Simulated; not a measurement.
An input meant for Si₃W⁻ (charge -1, doublet).

```yaml
crystal:
  periodic: [false, false, false]
  atoms:
    - {symbol: W, position_ang: [0.260437, -1.165988, 0.234430]}
    - {symbol: Si, position_ang: [-1.742024, -0.087163, 0.183775]}
    - {symbol: Si, position_ang: [0.856830, 0.900065, 1.021939]}
    - {symbol: Si, position_ang: [0.624757, 0.353087, -1.440144]}
basis:
  gaussian: {orbitals: def2-mTZVPP}
total_charge: -1
magnetization: {spin_polarized: true, initial_magnetization: 2}
hamiltonian: {xc: {name: B3LYP}, dispersion: d4}
scf: {lower_state_search: off}
output: {forces: true}
```

```sh
$ dft run in.yaml --threads 4 --pin off --events-out ev --progress --plain --max-ram 3916MiB
```

It prints (some lines left out):

```
Error: a molecule whose nuclei and cores have a total charge of 56 cannot have a net charge of -1 together with 2 unpaired electrons
```

Question: Something in this input is off. What?

Answer: The number of unpaired electrons doesn't fit the electron count. The program refused the input.

Run time: the run behind this (4 atoms in its input) lasted 0.05 s of wall time on 4 threads of Arm Neoverse V2. The host was shared, and the program was a development build.
